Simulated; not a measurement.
Total energies of cis-HfBr2(OAc)2 (C4H6Br2HfO4) from the program at PBE0-D4/def2-TZVP, gas phase (1 Eh = 27.2114 eV = 2625.5 kJ/mol). The reference geometry is relaxed at PBE-D4/def2-SVP.

```xyz
17

Hf   -1.6035   -0.0178   -0.0212
Br   -3.2091    1.1155    1.5536
Br   -3.0849   -1.2045   -1.6766
O     0.1206    0.1792    1.4418
C     0.0458   -1.0715    1.6667
C     0.9672   -1.7812    2.6050
O    -0.8711   -1.7372    1.0286
H     1.5873   -1.0612    3.1673
H     1.6187   -2.4589    2.0147
H     0.3768   -2.4189    3.2925
O    -0.8823    1.7162   -1.0522
C     0.0900    1.0802   -1.6372
C     1.0025    1.8063   -2.5721
O     0.2072   -0.1619   -1.3862
H     1.3987    2.7124   -2.0715
H     0.4128    2.1534   -3.4459
H     1.8235    1.1499   -2.9076
```

```tsv
state	geometry	energy (Eh)
charge 0 singlet	reference	-5652.72710
charge 1 doublet	reference	-5652.36227
charge -1 doublet	reference	-5652.74490
free Hf atom (triplet)	–	-47.84253
free Br atom (doublet)	–	-2573.81189
free O atom (triplet)	–	-75.01860
free C atom (triplet)	–	-37.80537
free H atom (doublet)	–	-0.50104
```

In the def2 sets Hf takes a core potential; there is no spin–orbit coupling. Single mean-field runs in def2-TZVP are fitted with def2-universal-jkfit.

(1) Work out the vertical ionisation energy to the doublet.

(2) Work out the vertical electron affinity, to the doublet.

(3) Give the fundamental gap IE − EA, the Mulliken electronegativity (IE + EA)/2 and the hardness (IE − EA)/2.

(4) What is the binding energy per atom against free atoms?

(1) E(charge 1 doublet) − E(charge 0 singlet) = -5652.36227 − (-5652.72710) = 0.36483 Eh = 9.93 eV. For comparison, −ε of the highest occupied level is 8.11 eV at this level, 1.82 eV less.

(2) E(charge 0 singlet) − E(charge -1 doublet) = -5652.72710 − (-5652.74490) = 0.01780 Eh = 0.48 eV. The basis lacks diffuse functions, which makes affinities too small.

(3) From the values in Eh: IE − EA = 0.36483 − 0.01780 = 0.34703 Eh = 9.44 eV; (IE + EA)/2 = 5.21 eV; (IE − EA)/2 = 4.72 eV. The HOMO–LUMO gap of the same run is 6.19 eV, 3.25 eV smaller than the fundamental gap.

(4) Atoms: 1 × (-47.84253) + 2 × (-2573.81189) + 4 × (-75.01860) + 4 × (-37.80537) + 6 × (-0.50104) = -5649.76843 Eh. Binding: -5649.76843 − (-5652.72710) = 2.95867 Eh = 80.51 eV, or 4.74 eV for each of 17 atoms (no zero-point energy, no counterpoise term).

At PBE0-D4/def2-TZVP the highest occupied level of the charge -1 doublet lies above zero (up to 1.04 eV). By energy differences its removal costs 0.48 eV (vertical, to the charge 0 singlet, at PBE0-D4/def2-TZVP); self-interaction error and the lack of diffuse functions both raise the level.

Timing: 3 timed runs behind this (PBE0-D4/def2-TZVP single point; inputs of 17 atoms) needed 6 to 8.5 s of wall time each, on one NVIDIA H100 GPU, with 2 threads of AMD EPYC 7R13. Launch command: `dft run in.yaml --threads 2 --pin off --events-out ev --progress --plain --max-ram 32768MiB --backend cuda --devices 0, --max-vram 18GiB`. The hosts and some GPUs were shared with other jobs. The program was a development build.
